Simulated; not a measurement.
The structure below was handed to an optimiser as a first guess. ZrBr3 (intended: SMILES [Br][Zr]([Br])[Br]), positions of Zr1 and Br4 exchanged.

```xyz
4

Zr     1.9046    -0.7564     0.9767
Br    -1.6832    -1.4705    -0.4275
Br     0.1088     1.9005    -1.2229
Br    -0.3302     0.3263     0.6737
```
Charge 0, spin multiplicity 2.

Question: Describe the outcome of relaxing it with PBE0/def2-TZVP with def2 ECPs, unrestricted as run.

Answer: After 16 energy evaluations the energy has fallen by 209.7 kcal/mol and the intended bonds are there. Against the start: No longer counted as bonds: Br2–Br4 (2.50 → 4.29 Å), Br3–Br4 (2.50 → 4.29 Å). Newly counted as bonds: Zr1–Br2 (3.92 → 2.48 Å), Zr1–Br3 (3.89 → 2.48 Å). The end point (D3h): minimum.

Final geometry:
```xyz
4

Zr     0.0003    -0.0002    -0.0001
Br    -0.8966    -2.1772    -0.7767
Br     1.0987     1.5335    -1.6089
Br    -0.2025     0.6438     2.3856
```

At the end point <S²> = 0.75. Spin–orbit coupling is left out, which matters for heavy atoms. The multiplicity was held at 2; other spin states were not compared, and one may lie lower. Bonds are judged by distance (1.2 times the sum of covalent radii, 1.32 for bridging hydrogen, 1.5 where pieces are held stiffly; atoms across a flat four-ring of two O, N, S or halogen bridges, and doubly bridged s-block atoms, are not joined).
